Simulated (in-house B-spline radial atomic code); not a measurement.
The outermost shell (largest non-relativistic mean radius) with and without relativity; Dirac values are averaged over j. Computed with an all-electron radial atomic-structure program (B-spline basis): non-relativistic Hartree-Fock and Dirac-Hartree-Fock, averages of the configuration (point nuclei without relativity, finite nuclei with it).

```
ion       configuration  outermost shell  radius non-relativistic (bohr)  radius Dirac (bohr)  radius change (%)  level non-relativistic (eV)  level Dirac (eV)  spin-orbit splitting (eV)
 He                 1s2               1s                         0.92727              0.92722         -0.0054038                      -24.979            -24.98                          -
  S        [Ne] 3s2 3p4               3p                          2.0693                2.069          -0.011813                      -11.601           -11.586                   0.092271
 Se   [Ar] 3d10 4s2 4p4                ?                               ?                    ?                  ?                            ?                 ?                          ?
 Pd           [Kr] 4d10               4d                          1.5331               1.5504             1.1312                       -9.143            -8.928                     0.5648
 Ag       [Kr] 4d10 5s1                ?                               ?                    ?                  ?                            ?                 ?                          ?
 Cd       [Kr] 4d10 5s2               5s                          3.2375               3.0888            -4.5928                       -7.207           -7.6584                          -
 Yb       [Xe] 4f14 6s2               6s                          4.5396               4.2311            -6.7947                       -4.965           -5.3474                          -
 Pt   [Xe] 4f14 5d9 6s1                ?                               ?                    ?                  ?                            ?                 ?                          ?
 Es       [Rn] 5f11 7s2               7s                          4.9689               4.1843            -15.791                       -4.542           -5.4788                          -
 Rg  [Rn] 5f14 6d10 7s1               7s                          4.0523               2.6217            -35.303                       -5.470           -11.432                          -
 Cn  [Rn] 5f14 6d10 7s2               7s                          3.6437               2.4988            -31.421                       -6.481           -12.276                          -
```

Problem. Fill in the row of Se.

Solution. outermost shell: 4p; radius non-relativistic (bohr): 2.3089; radius Dirac (bohr): 2.3017; radius change (%): -0.30853; level non-relativistic (eV): -10.681; level Dirac (eV): -10.653; spin-orbit splitting (eV): 0.41046.

Problem. Fill in the row of Ag.

Solution. outermost shell: 5s; radius non-relativistic (bohr): 3.6565; radius Dirac (bohr): 3.4512; radius change (%): -5.6152; level non-relativistic (eV): -5.986; level Dirac (eV): -6.4533.

Problem. Fill in the row of Pt.

Solution. outermost shell: 6s; radius non-relativistic (bohr): 3.7588; radius Dirac (bohr): 3.1388; radius change (%): -16.494; level non-relativistic (eV): -5.931; level Dirac (eV): -7.7338.

Run times: 22 timed runs behind this took 0.02 to 2.6 s of wall time each (median 0.24 s), on one thread (processor not recorded).
